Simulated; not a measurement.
# Abstraction of F: C2H3F3Si + GeH2(CH3) → C2H3F2Si + GeH2(CH3)F

Gas-phase species: C2H3F3Si `C=C[Si](F)(F)F`, singlet; GeH2(CH3), doublet; C2H3F2Si `C=C[Si](F)F`, doublet; GeH2(CH3)F, singlet. A radical takes F: the energy is the difference in strength between the Si–F bond broken and the Ge–F bond made.

Shapes, held fixed at every level: PBE0-D4/def2-TZVP. Flexible molecules stand in one conformer, not always the lowest. Programs: an electronic-structure code. The zero-point and thermal change to 298 K, harmonic and unscaled (PBE0-D4/def2-TZVP), is +0.3 kJ/mol.

(1) Estimate ΔH(298 K) of this reaction.

Answers

(1) The highest level, CCSD(T)/def2-TZVPP, gives ΔH(298 K) = +143.9 kJ/mol; the levels span +131.4 to +146.2. The column of differences is taken from that level and isn't an error. No measured value is set beside it here. Spin contamination: C2H3F2Si (⟨S²⟩ up to 0.81). Open shells run unrestricted. Relativity is left out for Ge. Outer-core shells of Ge are correlated, in sets that cover them unevenly.

| level | kind | ΔH(298 K) (kJ/mol) | less CCSD(T)/def2-TZVPP |
| --- | --- | --- | --- |
| SPW92/def2-TZVPP | LDA | +131.4 | -12.5 |
| r2SCAN-D4/def2-TZVPP | meta-GGA | +134.3 | -9.6 |
| PBE0-D4/def2-TZVPP | global hybrid | +133.5 | -10.4 |
| r2SCAN0-D4/def2-TZVPP | global hybrid | +142.1 | -1.8 |
| CCSD(T)/def2-SVP | coupled cluster or CI | +132.2 | -11.7 |
| CCSD/def2-SVP | coupled cluster or CI | +133.5 | -10.4 |
| CCSD/def2-TZVPP | coupled cluster or CI | +146.2 | +2.3 |
| CCSD(T)/def2-TZVPP | coupled cluster or CI | +143.9 | 0.0 |

Cost: 28 timed runs behind this (inputs of 7 to 9 atoms) took 0.9 s to 3.4 min of wall time each (median 5.1 s), on 2 to 4 threads of Intel Xeon Platinum 8259CL (where recorded). Among them: PBE0-D4/def2-TZVPP single point (4 runs), 2.1 to 4.6 s each; CCSD(T)/def2-TZVPP single point (4 runs), 52 s to 3.4 min each. Each time covers all that its run computed. Some hosts were shared with other jobs. The program was a development build.
